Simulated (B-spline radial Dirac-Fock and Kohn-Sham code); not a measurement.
Binding energies of Pu⁶¹⁺

System: the Pu⁶¹⁺ ion in the configuration 1s2 2s2 2p6 3s2 3p6 3d10 4s2 4p3; nuclear rms radius 5.8948 fm (A = 244).

The run's input, task.json:

```json
{"items": [{
  "Z": 94,
  "q": 61,
  "cfg": [[1, 0, 2], [2, 0, 2], [2, 1, 6], [3, 0, 2], [3, 1, 6], [3, 2, 10], [4, 0, 2], [4, 1, 3]],
  "A": 244,
  "rrms": 5.8948,
  "do": ["binding"]
}]}
```

Run with: `python xray_run.py task.json out`

The computed values come from a radial B-spline solver: ΔSCF Dirac-Fock with Breit, self-energy and vacuum polarisation, finite nucleus, configuration average. No correlation. Energies are counted from the vacuum level. Not every subshell is listed.

All terms are in eV, carry their sign (relaxation lowers the binding energy) and add up to the binding energy; ⟨r⟩ is the mean radius of the orbital in the initial state.

```
subshell  −ε (Koopmans)  relaxation    Breit  self-energy  vacuum polarisation  binding energy  ⟨r⟩ (bohr)
       K       126404.8      -63.40  -518.51      -372.83                96.00        125546.0       0.013
      L1        26958.8      -23.70   -66.48       -62.10                15.45         26821.9       0.055
      L3        21849.3      -23.31   -57.56        -5.83                -0.45         21762.2       0.055
      M1         9490.1       -4.76   -14.93       -15.15                 3.76          9459.0       0.140
      M3         8080.4       -4.36   -12.44        -1.69                -0.14          8061.8       0.149
      M4         7526.2       -6.09   -11.09         0.86                -0.16          7509.7       0.128
      M5         7316.2       -5.49    -7.65         0.34                -0.15          7303.2       0.133
      N1         4588.9       -0.55    -5.11        -5.11                 1.27          4579.4       0.279
    N2,3         4193.7       -0.53    -5.38        -0.61                 0.03          4187.2       0.298
```

For the deepest level, K (1s), the Breit terms make up -0.413 % of the binding energy, QED -0.221 % and orbital relaxation -0.050 %.

Spin-orbit splittings: 3d 206.5 eV.

Going to the tabulated ground configuration of the next ion removes an electron from N2,3 (4p), computed at 4187.2 eV. NIST lists 4068 ± 12 eV as the ionisation energy of this species (theoretical), -119.25 eV from the computed value. Where a p, d or f shell is open in either ion the computed value averages over both j values and all terms, while the table refers to the lowest levels; that difference holds spin-orbit splitting (largest in heavy or highly charged ions), term energies where several electrons share open shells, and correlation, and it can reach 10 % or more.
